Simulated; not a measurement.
All-electron atom: Hf V in [Xe] 4f14. Method: scalar-relativistic Kohn-Sham, PBEsol, spin-polarised, spherical densities, point nucleus; computed with a radial shooting solver on a logarithmic mesh with Libxc functionals.

Normalised radial functions P(r) = r R(r), r in bohr:

r	5p	4f
0.0006953	0.0008	0.0000
0.00092	0.0013	0.0000
0.001208	0.0021	0.0000
0.001598	0.0033	0.0000
0.002097	0.0052	0.0000
0.002775	0.0084	0.0000
0.003642	0.0131	0.0000
0.004819	0.0208	0.0000
0.006326	0.0321	0.0000
0.00837	0.0496	0.0000
0.01099	0.0740	0.0001
0.01454	0.1084	0.0003
0.01908	0.1506	0.0007
0.02525	0.1982	0.0020
0.0334	0.2370	0.0051
0.04384	0.2432	0.0127
0.05801	0.1862	0.0308
0.07614	0.0485	0.0690
0.1007	-0.1561	0.1471
0.1322	-0.3232	0.2823
0.175	-0.3141	0.4980
0.2297	-0.0505	0.7683
0.3039	0.3451	1.0449
0.3989	0.5223	1.2142
0.5278	0.2456	1.2080
0.6927	-0.3417	1.0364
0.9166	-0.8716	0.7677
1.213	-1.0124	0.4926
1.592	-0.7799	0.2734
2.106	-0.4056	0.1206
2.765	-0.1421	0.0415
3.658	-0.0283	0.0093

5p: eigenvalue -75.771 eV, 3 radial nodes at r = 0.0818, 0.238, 0.596 bohr, <r> = 1.30 bohr, 90 % of the charge inside 1.89 bohr. 4f: eigenvalue -57.979 eV, 0 radial nodes, <r> = 0.669 bohr, 90 % of the charge inside 1.13 bohr.

Timing: the run behind this took 0.29 s on one thread (processor not recorded).
